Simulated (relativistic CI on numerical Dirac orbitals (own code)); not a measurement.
## One change at a time: Bh I

Base calculation: Dirac-Coulomb-Breit CI, KLI orbitals optimised for each configuration, a model potential for QED, valence Slater integrals scaled by 0.85, P86 correlation energy added to each configuration.

Configurations in the expansion (outside the closed core [Rn] 5f14): 6d⁵7s², 6d⁶7s, 6d⁷, 6d⁵7s7p, 6d⁴7s²7p, 6d⁵7s7d, 6d⁴7s²8s, 6d⁶7p, 6d⁴7s²8p, 6d⁴7s²7d, 6d⁴7s²9s, 6d⁴7s²6f, 6d⁴7s²9p. Double excitations out of closed p, d and f shells are left out; levels of such configurations are missing from the list, as are those of other unlisted configurations, and high levels can miss mixing partners.

Variants: (1) self-excluded LDA correlation estimate; (2) valence Slater integrals scaled by 0.75; (3) configuration mixing switched off; (4) only the first 3 configurations. Shifts of the energy above 6d⁵7s² ⁶S5/2, in cm⁻¹, for the lowest level and the first level of each name with at least 55 % of one term (blank where a level changes its place among those of its configuration and J or its character, or is not in the variant):

```
          Level     Base    Δ(1)     Δ(2)     Δ(3)    Δ(4)
   6d⁵7s² ⁶S5/2      0.0     0.0      0.0      0.0     0.0
6d⁴7s²7p ⁶F°3/2  12766.9  +499.3   +786.4  +2097.5        
 6d⁵7s7p ⁸P°5/2  12787.2  +297.7  +3283.1   -309.1        
   6d⁵7s² ⁴P1/2  14620.5   -34.1   -901.5  +3025.2   -78.9
  6d⁵7s² ⁴G11/2  15440.5    -7.8  -1391.7    +48.0  -137.5
   6d⁵7s² ⁴G9/2  16080.5   -10.8  -1326.1   +410.7  -104.0
    6d⁶7s ⁶D9/2  20188.6  -244.0   -180.8   -437.2   -99.3
   6d⁵7s² ⁴D1/2  21337.2   -18.4   -998.4  +2793.2   +69.8
  6d⁵7s² ²I11/2  23587.0    -5.2  -1742.0   -390.7  -137.4
    6d⁶7s ⁶D7/2  24483.1  -266.5   +175.7   -771.5   -28.2
 6d⁵7s7p ⁸P°9/2  26741.9  +290.6  +2010.4  -1267.3        
  6d⁵7s² ²I13/2  26769.3    +2.5  -1996.0   -921.5  -145.6
    6d⁶7s ⁶D3/2  27353.7  -205.7   +212.2  -1218.1   +12.0
    6d⁶7s ⁶D1/2  28015.3  -249.5   -359.8  -1050.5   +86.3
   6d⁵7s² ²G7/2  28344.8   -42.2  -1849.6  +3132.6   -96.8
```

For a near-neutral ion this model can misplace configurations by up to about 10,000 cm⁻¹ (more where the count of f electrons changes) and terms by 10 to 25 % of their spread. Rates follow the energies as ν³ (E1, M1) or ν⁵ (E2), so they and the lifetimes can be off by large factors. The fine structure of a lone outer electron comes out too small, for d and f at times inverted, and misplaced configurations move strength between like terms.

Ionisation energy from the two ground configurations alone: base 7.8 eV; self-excluded LDA correlation estimate 7.939 eV; valence Slater integrals scaled by 0.75 7.653 eV. The NIST ASD value (semi-empirical) is 7.7 eV.

LS names give the leading component of a level, which can be under half, so a name can repeat, a term be missing and a line seem to break the LS rules.

Time and hardware: 5 timed runs behind this took 0.64 to 4.4 s of wall time each (median 4.3 s), on one thread of Intel Xeon Platinum 8375C (Ice Lake). The hosts were shared with other jobs, which can slow a run.
